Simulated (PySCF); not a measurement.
Dipole moment of molecules with a metal or metalloid centre, at PBE and at PBE0.

Values in D, from PySCF. Where two bases are given, the first is that of PBE. PBE0 is a level with its own limits.

| system | basis | PBE | PBE0 | PBE − PBE0 |
|---|---|---|---|---|
| Ge(H)(F) singlet | def2-TZVP | 1.70 | 1.86 | -0.16 |
| Si(H)3(SMe) singlet | def2-TZVP | 1.40 | 1.45 | -0.05 |
| In(Cl)3 singlet | def2-TZVP | 0.01 | 0.02 | 0.00 |
| Si(Me)3(Cl) singlet | def2-TZVP | 2.16 | 2.25 | -0.08 |
| W(CO)6 singlet | def2-TZVP | 0.00 | 0.00 | 0.00 |
| Sn(nBu)(OH)3 singlet | def2-SVP | 1.58 | 1.71 | -0.13 |
| Al2(mu-Me)2(F)4 singlet | def2-TZVP | 0.08 | 0.08 | -0.01 |
| F[SiH](F)[SiH](F)F singlet | def2-TZVP | 0.02 | 0.02 | 0.00 |
| B(GeH3)(H)(NMe2) singlet | def2-TZVP | 3.26 | 3.19 | 0.08 |
| In(H)2(Br) singlet | def2-TZVP | 2.58 | 2.77 | -0.20 |
| Sn(Me)(OSiH3)3 singlet | def2-SVP | 1.98 | 1.84 | 0.15 |
| Te(F)(OH) singlet | def2-TZVP | 2.47 | 2.65 | -0.18 |
| Ga(Me)2(tBu) singlet | def2-SVP | 0.21 | 0.20 | 0.02 |
| Ga(H)(Me)2(OMe2) singlet | def2-SVP | 4.04 | 4.17 | -0.12 |
| C[SiH](C)[Si](Cl)(Cl)Cl singlet | def2-TZVP | 2.75 | 2.83 | -0.08 |
| Te(Et)2 singlet | def2-TZVP | 1.46 | 1.51 | -0.05 |
| Pb(F)(SH) singlet | def2-TZVP | 4.41 | 4.77 | -0.35 |
| In(Me)(Et)(OEt) singlet | def2-SVP | 1.79 | 2.01 | -0.22 |
| Sn(Me)(OMe)3 singlet | def2-SVP | 1.47 | 1.61 | -0.14 |
| B(Cl)(H)(OSiH3) singlet | def2-TZVP | 1.24 | 1.24 | 0.01 |
| Si(H)2(OH)(nBu) singlet | def2-SVP | 1.73 | 1.78 | -0.05 |
| Si(H)(F)3 singlet | def2-TZVP | 1.37 | 1.50 | -0.12 |
| Se(SiMe3)(GeH3) singlet | def2-SVP | 2.00 | 2.07 | -0.07 |
| Si(F)2(OH)(SiH3) singlet | def2-TZVP | 1.04 | 1.09 | -0.04 |

The mean difference from PBE0 is -0.08 D (median -0.06) and the mean absolute one 0.10 D (median 0.08); PBE lies above in 5 and below in 19 of 24 cases. It is closest for W(CO)6 singlet (0.00), F[SiH](F)[SiH](F)F singlet (0.00), In(Cl)3 singlet (0.00) and furthest off for Pb(F)(SH) singlet (-0.35), In(Me)(Et)(OEt) singlet (-0.22), In(H)2(Br) singlet (-0.20).
